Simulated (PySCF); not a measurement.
**Cf⁵⁵⁺: ionisation energy**

Cf⁵⁵⁺ [Kr] 4d7 (4F) → Cf⁵⁶⁺ [Kr] 4d6 (5D), as a difference of total energies. Calculation: PySCF 2.14, in an uncontracted even-tempered set (17 s from 7.7 bohr⁻², ratio 2.5; 12 p from 10 bohr⁻², ratio 2.5; 8 d from 10 bohr⁻², ratio 2.5; 4 f from 47 bohr⁻², ratio 2.7; 3 g from 70 bohr⁻², ratio 2.7); no relativity, point nucleus. Correlated levels: outer shells: [Ar] 3d10 frozen; virtual orbitals above 40 to 60 times the deepest correlated orbital energy dropped. The calculations carry no spin-orbit coupling.

```csv
method,ionisation energy (eV)
UHF,3428.6
LDA,3431.0
PBE,3431.2
PBE0,3431.1
r2SCAN,3430.7
TPSSh,3431.0
BLYP,3430.9
MP2 (outer shells),3428.6
SCS-MP2 (outer shells),3428.8
```

Spin-orbit coupling is strong in these open shells (close to jj coupling). The scalar numbers leave it out and a first-order estimate fails, so it can dominate the gap to the real levels.

All relativistic terms are absent from these numbers, so their closeness to the reference says little about the methods.

For comparison: 3424 ± 5 eV (theoretical estimate listed by NIST; NIST Atomic Spectra Database, ionization energies).
